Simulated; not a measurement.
Results of a calculation; reference values are marked as such.
Md XXIX, configuration [Xe] 4f14 5d5. Code: a radial shooting solver on a logarithmic mesh with Libxc functionals. Model: scalar-relativistic Kohn-Sham, BLYP, spin-polarised, spherical densities, finite nucleus; open shells are filled with parallel spins first (spin-orbit coupling, left out, can overturn this in heavy ions); Fermi nuclear charge, rms radius 5.89 fm (estimated from 0.836 A^(1/3) + 0.57 fm). Some entries of the table are withheld. Estimate them.

orbital,occ.,eigenvalue (eV),r(max) (bohr)
1s up,1,-147004.2,0.006776
1s down,1,-147004.2,0.006776
2s up,1,-29156.62,0.04154
2s down,1,-29154.84,0.04154
2p up,3,-23484.24,0.03659
2p down,3,-23482.65,0.03659
3s up,1,-8146.506,0.1184
3s down,1,-8145.699,0.1184
3p up,3,-6603.764,0.1236
3p down,3,-6602.898,0.1236
3d up,5,-5455.507,0.1015
3d down,5,-5454.127,0.1016
4s up,1,-2731.193,0.2620
4s down,1,-2729.527,0.2620
4p up,3,-2226.013,0.2844
4p down,3,-2224.475,0.2845
4d up,5,-1786.679,0.2863
4d down,5,-1784.845,0.2864
4f up,7,-1348.215,0.2433
4f down,7,-1346.335,0.2434
5s up,1,(1),0.5234
5s down,1,(2),0.5219
5p up,3,-994.7093,0.5791
5p down,3,-986.2250,0.5776
5d up,5,(3),0.6254
5d down,0,(4),0.6243

Answer. 
(1) 5s up eigenvalue (eV): -1170.930
(2) 5s down eigenvalue (eV): -1163.519
(3) 5d up eigenvalue (eV): -826.1273
(4) 5d down eigenvalue (eV): -817.4415

Run time: the run behind this took 0.28 s on one thread (processor not recorded).
